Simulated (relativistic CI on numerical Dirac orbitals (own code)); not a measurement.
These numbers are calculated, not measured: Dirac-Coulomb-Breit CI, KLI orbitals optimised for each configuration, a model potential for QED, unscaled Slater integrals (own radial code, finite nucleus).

The strongest absorption lines from the ground level of an ion, among the configurations computed and to levels below about 1250 eV (vacuum wavelength in nm, gf): 1.0361 (0.5), 1.8931 (3.9), 1.9146 (0.95), 1.9985 (1.2), 3.2376 (3.9), 3.4792 (1.1), 3.5660 (1.8), 3.6991 (0.66).

**Question.** Which ion is it?
A. Sg69+
B. Cm59+
C. Pa54+
D. Rn49+

**Answer.** B. Cm59+ has 37 electrons and the ground level 4s2.4p6.4d 2D_3/2; the strongest line goes to 4s2.4p6.4f 2F°_5/2. The pattern of lines fixes the number of electrons, and along that sequence the line energies rise steadily with the charge (about as its square where n changes within one kind of shell, about linearly where n is kept but much faster in heavy ions where fine structure, which grows about as Z⁴, sets the gap, and irregularly where shells cross), which fixes Z. Configurations outside the model, such as inner-shell arrays, can give stronger lines. At this charge energies of transitions that change n are usually good to better than 1 %, and those within a shell (Δn = 0) to a few per cent.

LS names give the leading component of a level, which can be under half, so a name can repeat, a term be missing and a line seem to break the LS rules.

Timing: the run behind this needed 1.2 s of wall time on one thread of Intel Xeon 6975P-C (Granite Rapids). The host was shared, so the time is rough.
